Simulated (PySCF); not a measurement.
Methyl 2-furoate, C6H6O3.
SMILES: `COC(=O)C1=CC=CO1`

Vertical excitations from PySCF (density fitting, frozen core in the response, grid level 2 and gas phase unless stated; continuum runs use non-equilibrium linear response for the excitations) on a GFN2-xTB geometry. Reference run:

| settings | S1, eV (f) | S2, eV (f) | S3, eV (f) | S4, eV (f) | S5, eV (f) | S6, eV (f) | T1, eV (Tamm–Dancoff) | mean α (au) |
| --- | --- | --- | --- | --- | --- | --- | --- | --- |
| CAM-B3LYP/def2-SVPD, full TDDFT, 8 singlets | 5.35 (0.397) | 5.40 (0.000) | 6.50 (0.014) | 6.85 (0.003) | 7.16 (0.031) | 7.48 (0.243) | 3.45 | 81.0 |

Task: What do these settings give: KT2/def2-SVPD, energy threshold 1e-07 Eh, TDA, 3 singlets?

Result: 
| settings | S1, eV (f) | S2, eV (f) | S3, eV (f) | S4, eV (f) | S5, eV (f) | S6, eV (f) | T1, eV (Tamm–Dancoff) | mean α (au) |
| --- | --- | --- | --- | --- | --- | --- | --- | --- |
| KT2/def2-SVPD, energy threshold 1e-07 Eh, TDA, 3 singlets | 4.69 (0.000) | 5.27 (0.473) | 5.88 (0.106) | – | – | – | – | 86.2 |

S1 moves by -0.66 eV; functional and response scheme change together, so the shift can't be laid on one. States are counted by energy in each run and needn't keep their character from row to row.

KT2 was designed for NMR shieldings or shifts; total energies of different functionals aren't comparable.

Task: Which orbital pairs make up S1 in each run, and how does it sit against the orbital gap?

Result: 
| settings | S1 configurations (weight) | S1 (eV) | orbital gap (eV) | S1 − gap (eV) |
| --- | --- | --- | --- | --- |
| CAM-B3LYP/def2-SVPD, full TDDFT, 8 singlets | H→L 0.97 | 5.35 | 8.13 | -2.78 |
| KT2/def2-SVPD, energy threshold 1e-07 Eh, TDA, 3 singlets | H−1→L 1.00 | 4.69 | 3.92 | +0.77 |

The values belong to the conformer `[CH3:1][O:2][C:3](=[O:4])[c:5]1[cH:6][cH:7][cH:8][o:9]1`: C1–O2–C3–O4 0°, O2–C3–C5–C6 180°.

Run times: of two timed runs behind this (inputs of 15 atoms), the shorter took 85 s of wall time and the longer 1.9 min, on one thread of AMD EPYC (where recorded). Of these: TDDFT CAM-B3LYP/def2-SVPD, 85 s. Some hosts were shared with other jobs.
